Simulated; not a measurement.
Valence configurations of the astatine ion At+. Method: Dirac Kohn-Sham, PBE, spin-unpolarised, spherical densities, finite nucleus; open shells are shared between the two j in proportion to 2j + 1; Fermi nuclear charge, rms radius 5.5391 fm; computed with a radial shooting solver on a logarithmic mesh with Libxc functionals. Energies are relative to [Hg] 6p4; eigenvalues in eV.

| valence | E (eV) | e(4f5/2) | e(4f7/2) | e(5d3/2) | e(5d5/2) | e(6p1/2) |
|---|---|---|---|---|---|---|
| [Hg] 6p4 | 0.000 | -206.31 | -199.81 | -50.698 | -46.776 | -16.921 |
| [Xe] 4f14 5d10 6s1 6p5 | 13.152 | -208.03 | -201.53 | -52.258 | -48.314 | -17.716 |
| [Xe] 4f14 5d10 6s0.5 6p5.5 | 19.825 | -208.87 | -202.37 | -53.018 | -49.063 | -18.100 |
| [Xe] 4f14 5d10 6p6 | 26.560 | -209.70 | -203.20 | -53.766 | -49.800 | -18.475 |
| [Xe] 4f14 5d9 6s2 6p5 | 35.412 | -213.11 | -206.61 | -55.589 | -51.519 | -18.482 |
| [Xe] 4f14 5d8 6s2 6p6 | 74.306 | -219.94 | -213.44 | -60.411 | -56.192 | -19.994 |
| [Xe] 4f13 5d10 6s2 6p5 | 198.04 | -228.18 | -221.51 | -57.882 | -53.607 | -18.644 |
| [Xe] 4f13 5d9.5 6s2 6p5.5 | 218.09 | -231.66 | -224.98 | -60.362 | -56.012 | -19.415 |
| [Xe] 4f13 5d9 6s2 6p6 | 239.03 | -235.14 | -228.47 | -62.824 | -58.400 | -20.175 |
| [Xe] 4f12 5d10 6s2 6p6 | 416.72 | -250.63 | -243.79 | -65.232 | -60.603 | -20.348 |

NIST lists [Hg] 6p4 as the ground configuration; this level of theory agrees among the configurations tried. The energies are those of spherical spin-averaged densities, not of single terms.

Timing: 10 timed runs behind this took 0.15 to 0.16 s of wall time each (median 0.15 s), on one thread (processor not recorded).
